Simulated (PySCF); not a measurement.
C8H9, charge +1, singlet, geometry from GFN2-xTB (a state made from the parent by changing its charge); WB97M-V/STO-3G (PySCF).

Input for PySCF:
```python
from pyscf import gto, scf, dft

mol = gto.Mole()
mol.atom = '''
    C    -2.84464279    0.04649701    0.04060644
    C    -1.48483725    0.02225562    0.02242319
    C    -0.76721335   -1.12416684   -0.46941049
    C     0.59476820   -1.13705917   -0.48473511
    C     1.33864793   -0.02942992   -0.01831570
    C     2.80491693   -0.04042694   -0.03932069
    C     0.64740215    1.10710817    0.46627047
    C    -0.71265377    1.14338300    0.49109166
    H    -3.42911114   -0.79014362   -0.31122033
    H    -3.38924429    0.90372228    0.40659655
    H    -1.33265729   -1.97290228   -0.82446482
    H     1.12585374   -2.00167110   -0.85463579
    H     3.21163936   -1.01549099   -0.29212431
    H     3.20888197    0.29839456    0.91641367
    H     3.16210023    0.68717761   -0.77495889
    H     1.22144110    1.95096191    0.82007961
    H    -1.23723184    2.01098602    0.86265594
'''
mol.basis = 'sto-3g'
mol.charge = 1
mol.verbose = 4
mol.build()

mf = dft.RKS(mol)
mf.xc = 'wb97m_v'
mf.kernel()
```

Output, abridged:

```
PySCF version 2.14.0

[INPUT] verbose = 4
[INPUT] num. atoms = 17
[INPUT] num. electrons = 56
[INPUT] charge = 1
[INPUT] spin (= nelec alpha-beta = 2S) = 0
[INPUT] symmetry False subgroup None
[INPUT] Mole.unit = angstrom
[INPUT] Symbol           X                Y                Z      unit          X                Y                Z       unit  Magmom
[INPUT]  1 C     -2.844642790000   0.046497010000   0.040606440000 AA   -5.375595795319   0.087866614511   0.076735050494 Bohr   0.0
[INPUT]  2 C     -1.484837250000   0.022255620000   0.022423190000 AA   -2.805935742052   0.042057026532   0.042373687939 Bohr   0.0
[INPUT]  3 C     -0.767213350000  -1.124166840000  -0.469410490000 AA   -1.449823110610  -2.124367445918  -0.887057266098 Bohr   0.0
[INPUT]  4 C      0.594768200000  -1.137059170000  -0.484735110000 AA    1.123949005601  -2.148730418725  -0.916016600861 Bohr   0.0
[INPUT]  5 C      1.338647930000  -0.029429920000  -0.018315700000 AA    2.529677964916  -0.055614488668  -0.034611656780 Bohr   0.0
[INPUT]  6 C      2.804916930000  -0.040426940000  -0.039320690000 AA    5.300524799856  -0.076395844654  -0.074305335129 Bohr   0.0
[INPUT]  7 C      0.647402150000   1.107108170000   0.466270470000 AA    1.223412755955   2.092131231568   0.881123488272 Bohr   0.0
[INPUT]  8 C     -0.712653770000   1.143383000000   0.491091660000 AA   -1.346720446939   2.160680725484   0.928028739458 Bohr   0.0
[INPUT]  9 H     -3.429111140000  -0.790143620000  -0.311220330000 AA   -6.480080905295  -1.493155040872  -0.588121188097 Bohr   0.0
[INPUT] 10 H     -3.389244290000   0.903722280000   0.406596550000 AA   -6.404743477346   1.707787601868   0.768356122693 Bohr   0.0
[INPUT] 11 H     -1.332657290000  -1.972902280000  -0.824464820000 AA   -2.518357296005  -3.728244979730  -1.558012709139 Bohr   0.0
[INPUT] 12 H      1.125853740000  -2.001671100000  -0.854635790000 AA    2.127555224917  -3.782610170457  -1.615027579351 Bohr   0.0
[INPUT] 13 H      3.211639360000  -1.015490990000  -0.292124310000 AA    6.069118801273  -1.918999853063  -0.552034940228 Bohr   0.0
[INPUT] 14 H      3.208881970000   0.298394560000   0.916413670000 AA    6.063908089355   0.563883995460   1.731770853108 Bohr   0.0
[INPUT] 15 H      3.162100230000   0.687177610000  -0.774958890000 AA    5.975503413124   1.298577481833  -1.464460059897 Bohr   0.0
[INPUT] 16 H      1.221441100000   1.950961910000   0.820079610000 AA    2.308189156287   3.686783689358   1.549725863240 Bohr   0.0
[INPUT] 17 H     -1.237231840000   2.010986020000   0.862655940000 AA   -2.338029330192   3.800212818129   1.630183466329 Bohr   0.0

nuclear repulsion = 332.638373339494
number of shells = 33
number of NR pGTOs = 147
number of NR cGTOs = 49
basis = sto-3g
ecp = {}

******** <class 'pyscf.dft.rks.RKS'> ********
method = RKS
initial guess = minao
damping factor = 0
level_shift factor = 0
DIIS = <class 'pyscf.scf.diis.CDIIS'>
diis_start_cycle = 1
diis_space = 8
diis_damp = 0
SCF conv_tol = 1e-09
SCF conv_tol_grad = None
SCF max_cycles = 50
direct_scf = True
direct_scf_tol = 1e-13
XC library pyscf.dft.libxc version 7.1.2
    S. Lehtola, C. Steigemann, M. J. T. Oliveira, and M. A. L. Marques,  SoftwareX 7, 1–5 (2018)
XC functionals = wb97m_v
    N. Mardirossian and M. Head-Gordon,  J. Chem. Phys. 144, 214110 (2016)
radial grids:
    Treutler-Ahlrichs [JCP 102, 346 (1995); DOI:10.1063/1.469408] (M4) radial grids

becke partition: Becke, JCP 88, 2547 (1988); DOI:10.1063/1.454033
pruning grids: <function nwchem_prune>
grids dens level: 3
symmetrized grids: False
atomic radii adjust function: <function treutler_atomic_radii_adjust>
** Following is NLC and NLC Grids **
NLC functional = wb97m_v
radial grids:
    Treutler-Ahlrichs [JCP 102, 346 (1995); DOI:10.1063/1.469408] (M4) radial grids

becke partition: Becke, JCP 88, 2547 (1988); DOI:10.1063/1.454033
pruning grids: <function nwchem_prune>
grids dens level: 3
symmetrized grids: False
atomic radii adjust function: <function treutler_atomic_radii_adjust>
small_rho_cutoff = 0
Set gradient conv threshold to 3.16228e-05
Initial guess from minao.
tot grids = 201216
tot grids = 201216
init E= -308.345720003794
  HOMO = -0.242431330295672  LUMO = -0.086155375431259  gap/eV = 4.25249
cycle= 1 E= -306.188642100579  delta_E= 2.16  |g|= 0.26  |ddm|=  5.5
  HOMO = -0.517061149925667  LUMO = -0.231227207429496  gap/eV = 7.77794
cycle= 2 E= -306.21243875987  delta_E= -0.0238  |g|= 0.122  |ddm|= 0.558
  HOMO = -0.516364696289491  LUMO = -0.190694394431405  gap/eV = 8.86194
cycle= 3 E= -306.217078963547  delta_E= -0.00464  |g|= 0.0384  |ddm|= 0.203
  HOMO = -0.508146863571413  LUMO = -0.189239148376936  gap/eV = 8.67792
cycle= 4 E= -306.217608079727  delta_E= -0.000529  |g|= 0.0133  |ddm|= 0.0687
  HOMO = -0.510155916672399  LUMO = -0.190221454785726  gap/eV = 8.70586
cycle= 5 E= -306.217670345666  delta_E= -6.23e-05  |g|= 0.00317  |ddm|= 0.0207
  HOMO = -0.510922539639629  LUMO = -0.190548729820177  gap/eV = 8.71782
cycle= 6 E= -306.217675045711  delta_E= -4.7e-06  |g|= 0.000939  |ddm|= 0.00538
  HOMO = -0.510875880563475  LUMO = -0.190411460934634  gap/eV = 8.72028
cycle= 7 E= -306.217675764023  delta_E= -7.18e-07  |g|= 0.000372  |ddm|= 0.00275
  HOMO = -0.51088052426726  LUMO = -0.190381886962373  gap/eV = 8.72121
cycle= 8 E= -306.217675815666  delta_E= -5.16e-08  |g|= 7.44e-05  |ddm|= 0.00064
  HOMO = -0.510878048289143  LUMO = -0.190376743893845  gap/eV = 8.72128
cycle= 9 E= -306.217675819038  delta_E= -3.37e-09  |g|= 3.79e-05  |ddm|= 0.000161
  HOMO = -0.510882585055863  LUMO = -0.190376137414614  gap/eV = 8.72142
cycle= 10 E= -306.217675819671  delta_E= -6.32e-10  |g|= 1.12e-05  |ddm|= 6.53e-05
  HOMO = -0.510881721709393  LUMO = -0.190375245649272  gap/eV = 8.72143
Extra cycle  E= -306.217675819796  delta_E= -1.25e-10  |g|= 5.28e-06  |ddm|= 2.96e-05
converged SCF energy = -306.217675819796
```
